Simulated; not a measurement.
Neutral copernicium inside a hard spherical wall (all orbitals vanish at R), configuration held at [Rn] 5f14 6d10 7s2 and not refilled when levels cross. Calculated with a radial shooting solver on a logarithmic mesh with Libxc functionals: scalar-relativistic Kohn-Sham, PBE, spin-unpolarised, spherical densities, point nucleus. Eigenvalues in eV, with the zero of energy where the potential of the charges vanishes at infinity; a dash marks a level that is unbound or too diffuse for the functional's potential to be trusted. A positive occupied level is held by the wall or, in an anion where self-interaction has pushed it up, behind a barrier. The pressure on the wall is -dE/dV.

| R (bohr) | E (hartree) | kinetic (hartree) | e(5f) | e(6p) | e(7s) | e(6d) | e(7p, empty) | e(7d, empty) | pressure (GPa) |
|---|---|---|---|---|---|---|---|---|---|
| free | -47070.1458 | 63574.967 | -72.361 | -61.017 | -9.443 | -8.016 | - | - | 0 |
| 20 | -47070.1458 | 63574.968 | -72.361 | -61.017 | -9.443 | -8.016 | - | - | < 0.0001 |
| 15 | -47070.1458 | 63574.968 | -72.361 | -61.017 | -9.443 | -8.016 | -0.815 | - | < 0.0001 |
| 12 | -47070.1458 | 63574.967 | -72.361 | -61.017 | -9.442 | -8.016 | -0.782 | 2.248 | < 0.0001 |
| 8 | -47070.1453 | 63574.974 | -72.327 | -60.984 | -9.415 | -7.986 | -0.359 | 4.931 | 0.0307 |
| 6 | -47070.1327 | 63575.097 | -71.901 | -60.572 | -9.054 | -7.615 | 1.117 | 9.935 | 1.37 |
| 5 | -47070.0791 | 63575.509 | -70.771 | -59.500 | -8.050 | -6.653 | 3.637 | 16.252 | 10.3 |
| 3.5 | -47069.2637 | 63580.130 | -62.455 | -52.001 | 0.607 | 0.459 | 19.722 | 46.185 | 308 |
| 2.5 | -47063.7475 | 63605.609 | -37.600 | -30.896 | 37.167 | 24.671 | 77.533 | 129.20 | 5250 |

Cost: 9 timed runs behind this took 0.15 to 0.21 s of wall time each (median 0.17 s), on one thread (processor not recorded).
